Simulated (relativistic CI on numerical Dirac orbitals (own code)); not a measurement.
Sensitivity of the levels of Fl⁸⁸⁺ to α and to the nuclear radius

Computed by Dirac-Coulomb-Breit CI, KLI orbitals optimised for each configuration, derivatives by finite differences, unscaled Slater integrals, QED left out (own radial code, finite nucleus).

Configurations in the expansion (outside the closed core [Ne]): 3s2.3p6.3d8, 3s2.3p5.3d9, 3s2.3p4.3d10, 3s.3p6.3d9, 3p6.3d10, 3s2.3p6.3d7.4s, 3s.3p5.3d10, 3s2.3p6.3d7.4p. Levels of other configurations are missing.

With x = (α/α₀)² − 1 an excitation energy changes as ω = ω₀ + qx; K = 2q/ω₀ is the relative enhancement. Terms are leading LS components, so labels can repeat. The field-shift factor is F = δν/δ⟨r²⟩ for the transition from the lowest level.

Lowest level 3s2.3p6.3d8 3F_4.

| Level | ω₀ (cm⁻¹) | q (cm⁻¹) | K | F (GHz/fm²) |
| --- | --- | --- | --- | --- |
| 3s2.3p6.3d8 1D_2 | 138393 | 25950 | 0.375 | 6.68 |
| 3s2.3p6.3d8 1S_0 | 451855 | 68210 | 0.302 | 37.6 |
| 3s2.3p6.3d8 3F_3 | 4172369 | 4.42e+06 | 2.12 | 1390 |
| 3s2.3p6.3d8 3P_2 | 4312844 | 4.43e+06 | 2.05 | 1400 |
| 3s2.3p6.3d8 1G_4 | 4356777 | 4.393e+06 | 2.02 | 1400 |
| 3s2.3p6.3d8 3P_1 | 4405523 | 4.464e+06 | 2.03 | 1410 |
| 3s2.3p6.3d8 3F_2 | 8446653 | 8.848e+06 | 2.1 | 2790 |
| 3s2.3p6.3d8 3P_0 | 8807537 | 8.9e+06 | 2.02 | 2820 |
| 3s2.3p5.3d9 3F°_4 | 9520522 | 5.024e+06 | 1.06 | 2630 |
| 3s2.3p5.3d9 1D°_2 | 9672278 | 5.053e+06 | 1.04 | 2640 |
| 3s2.3p5.3d9 3D°_3 | 9898920 | 5.068e+06 | 1.02 | 2670 |
| 3s2.3p5.3d9 1P°_1 | 10063104 | 5.1e+06 | 1.01 | 2600 |
| 3s2.3p5.3d9 3D°_2 | 13905366 | 9.46e+06 | 1.36 | 4040 |
| 3s2.3p5.3d9 3F°_3 | 14027270 | 9.451e+06 | 1.35 | 4030 |
| 3s2.3p5.3d9 3P°_0 | 14035363 | 9.499e+06 | 1.35 | 4050 |
| 3s2.3p5.3d9 3P°_1 | 14037209 | 9.473e+06 | 1.35 | 4040 |
| 3s2.3p4.3d10 3P_2 | 19506376 | 1.01e+07 | 1.04 | 5210 |
| 3s2.3p4.3d10 1S_0 | 19807810 | 1.013e+07 | 1.02 | 5230 |
| 3s2.3p6.3d7.4s 5F_5 | 33760480 | -1.965e+07 | -1.16 | 157000 |
| 3s2.3p6.3d7.4s 3F_4 | 33820871 | -1.961e+07 | -1.16 | 156000 |
| 3s2.3p6.3d7.4s 3P_2 | 33991416 | -1.96e+07 | -1.15 | 157000 |
| 3s2.3p6.3d7.4s 1P_1 | 34015435 | -1.958e+07 | -1.15 | 156000 |
| 3s2.3p6.3d7.4s 3D_3 | 34108740 | -1.958e+07 | -1.15 | 157000 |

At this charge energies of transitions that change n are usually good to better than 1 %, and those within a shell (Δn = 0) to a few per cent.
